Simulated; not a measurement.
Here is a job for the program: the SeCl radical with its bond stretched to 2.2 times its length, run as a spin-unrestricted doublet. It converges on a broken-symmetry state, which wasn't checked for stability or for lower states.
Input:
```yaml
crystal:
  periodic: [false, false, false]
  atoms:
    - {symbol: Se, position_ang: [0.00000000, 0.00000000, -3.23611255]}
    - {symbol: Cl, position_ang: [0.00000000, 0.00000000, 1.40700545]}
basis:
  gaussian:
    orbitals: def2-SVP
hamiltonian:
  xc: b3lyp
magnetization: {spin_polarized: true, initial_magnetization: 1}
scf: {lower_state_search: off}
```

Problem. What number of basis functions does B3LYP/def2-SVP give?

Solution. 50

Problem. What total energy does B3LYP/def2-SVP give?

Solution. -2861.236334 Ha

Problem. Predict the <S^2> from B3LYP/def2-SVP.

Solution. 1.744, well above the value of a pure doublet: the unrestricted solution for the nearly broken bond is strongly spin-contaminated.
